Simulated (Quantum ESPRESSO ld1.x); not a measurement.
Species: Ag19+. Configuration: [Ar] 3d10. Method: scalar-relativistic Kohn-Sham, LDA (Slater exchange, Perdew-Zunger correlation), spin-unpolarised, spherical densities, point nucleus; computed with ld1.x of Quantum ESPRESSO 7.5.

Unscreened Slater integrals over Kohn-Sham orbitals (hartree).

integral     value
F0(3d,3d)   2.7049
F2(3d,3d)   1.3557
F4(3d,3d)  0.86670
F0(3d,3p)   2.5712
F2(3d,3p)   1.2449
G1(3d,3p)   1.4197
G3(3d,3p)  0.91616
F0(3d,3s)   2.5567
G2(3d,3s)   1.0774
F0(3d,2p)   3.5223
F2(3d,2p)  0.93446
G1(3d,2p)  0.81345
G3(3d,2p)  0.46628
F0(3d,2s)   3.4877
G2(3d,2s)  0.76080
F0(3p,3p)   2.4918
F2(3p,3p)   1.2568
F0(3p,3s)   2.4777
G1(3p,3s)   1.6294
F0(3p,2p)   3.3359
F2(3p,2p)  0.76357
G0(3p,2p)  0.29910
G2(3p,2p)  0.32319
F0(3p,2s)   3.2507
G1(3p,2s)  0.23467
F0(3s,3s)   2.4682
F0(3s,2p)   3.2592
G1(3s,2p)  0.29987
F0(3s,2s)   3.1984
G0(3s,2s)  0.24102
F0(2p,2p)   7.7585
F2(2p,2p)   3.6756
F0(2p,2s)   7.1138
G1(2p,2s)   4.0462
F0(2s,2s)   6.7051

The calculation behind this took 1.4 s (wall time) on one thread (processor not recorded).
